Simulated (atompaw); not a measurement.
Fm: one change to a PAW (atompaw) potential, before and after

```json
{"Element": "fermium", "Generator": "atompaw 4.2.0.5", "Type": "PAW", "Functional": "PBE", "Relativity": "scalar-relativistic", "Frozen core": "[Xe] 4f14 5d10", "Valence charge": "22", "Reference configuration": "5f12 6s2 6p6 6d0 7s2 7p0", "Partial waves": "6s (bound); 7s (bound); 6p (bound); 7p (bound, empty); 6d (bound, empty); 6d channel at 4 Ry; 5f (bound); 5f channel at 0.05 Ry", "Local potential": "troulliermartins scheme with l = 4 at 0 Ry, radius 2.30 bohr", "Core correction": "smooth core density matched at 2.60 bohr", "Augmentation charge": "besselshape compensation charge, radius 2.55 bohr; PAW radius 3.00 bohr; waves and projectors: bloechl"}
```

All-electron outer shells of the reference configuration (PBE, scalar-relativistic, ld1.x):

```csv
shell,level (eV),outermost node (bohr),outermost maximum (bohr)
5p,-282.10,0.36,0.61
5d,-136.49,0.37,0.68
6s,-60.07,0.66,1.14
6p,-24.90,0.76,1.39
5f,-4.97,0.37,0.82
7s,-4.05,1.50,3.18
7p,-0.83,2.00,5.05
6d,-0.50,0.91,2.45
```

Change: core [Xe] 4f14 5d10 6s2, valence charge 20; reference 5f12 6p6 6d0 7s2 7p0; waves now 7s (bound); 7s channel at 1.45 Ry; 6p (bound); 7p (bound); 6d (bound); 6d channel at 0.35 Ry; 5f (bound); 5f channel at -0.05 Ry; local potential troulliermartins scheme with l = 4 at 0 Ry, radius 2.85 bohr; core correction smooth core density matched at 2.35 bohr; augmentation besselshape compensation charge, radius 2.35 bohr; PAW radius 3.00 bohr; waves and projectors: bloechl.

Cutoffs: the cutoffs (Ry, on a coarse ladder) from which the occupation-weighted sum of valence levels, in a spherical-Bessel basis at the reference potential, stays within 10 and 1 mRy of its value at 400 Ry; they do not see the model core or the augmentation charge, which bear on the density cutoff.

Problem. What does the change do?

Solution. The potential gets softer (45 Ry and 55 Ry → 30 Ry and 40 Ry); a bound ghost appears in s, which as a rule spoils a file; the range in which the s phases agree widens (upper end 1.3 → 4.3); the range in which the p phases agree widens (upper end 2.9 → 4.8). The shells moved into the core no longer need plane waves of their own. Several settings change at once here, so the effects cannot be laid on one of them.

```tsv
quantity	base	changed
cutoff, loose	45 Ry	30 Ry
cutoff, tight	55 Ry	40 Ry
loose cutoff by channel (10 mRy a level)	s 18 Ry, p 25 Ry, f 35 Ry	s 6 Ry, p 15 Ry, f 25 Ry
bound ghosts	none	s
s: phases at 3.01 bohr within 0.05 rad from the reference energy up to (Ry; the scan ends near 5)	1.3	4.3
p: phases at 3.01 bohr within 0.05 rad from the reference energy up to (Ry; the scan ends near 5)	2.9	4.8
d: phases at 3.01 bohr within 0.05 rad from the reference energy up to (Ry; the scan ends near 5)	to the end of the scan	1.0
f: phases at 3.01 bohr within 0.05 rad from the reference energy up to (Ry; the scan ends near 5)	1.6	1.5
lowest overlap eigenvalue by channel	s 0.26, p 0.45, d 0.62, f 1.00	s 0.03, p 0.74, d 0.01, f 1.00
```

 A true bound ghost makes a file unfit for plane-wave use even where its test errors are small: the radial tests pick states by their node count and pass the ghost by. The cutoffs see the waves, projectors and local potential, not the compensation charge or the core.

Time and hardware: of two timed runs behind this, the shorter took 32 s of wall time and the longer 33 s, on one thread (processor not recorded).
